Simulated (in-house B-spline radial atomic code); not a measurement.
Orbital energies and mean radii along the 73-electron series, configuration 1s2 2s2 2p6 3s2 3p6 3d10 4s2 4p6 4d10 4f14 5s2 5p6 5d3/2(4) 5d5/2(1). The effective charge is n√(-2ε), a non-relativistic measure. Computed with a B-spline radial code for spherical atoms: Dirac-Hartree-Fock, jj configuration that fills j = l - 1/2 first, finite nuclei.

For ions that NIST doesn't list, the configuration is carried over from the isoelectronic series.

```tsv
ion	Z	energy of 4f7/2 (Eh)	mean radius of 4f7/2 (bohr)	energy of 5p3/2 (Eh)	mean radius of 5p3/2 (bohr)	effective charge of 4f7/2
Mt36+	109	-74.072	0.26087	-52.585	0.528	48.686
Ds37+	110	-77.282	0.25703	-54.847	0.51946	49.73
Rg38+	111	-80.552	0.2533	-57.154	0.51119	50.771
Cn39+	112	-83.883	0.24969	-59.505	0.50318	51.81
Fl41+	114	-90.725	0.24278	-64.343	0.48786	53.881
Mc42+	115	-94.236	0.23947	-66.83	0.48055	54.914
Lv43+	116	-97.806	0.23626	-69.362	0.47344	55.945
Ts44+	117	-101.44	0.23314	-71.939	0.46653	56.973
Og45+	118	-105.13	0.2301	-74.561	0.45982	58
```

Q: How does the screening of 4f7/2 change?

A: Z less the effective charge goes from 60.31 at Z = 109 to 60.00 at Z = 118.

Run times: 9 timed runs behind this took 0.77 to 2.4 s of wall time each (median 1.1 s), on one thread (processor not recorded).
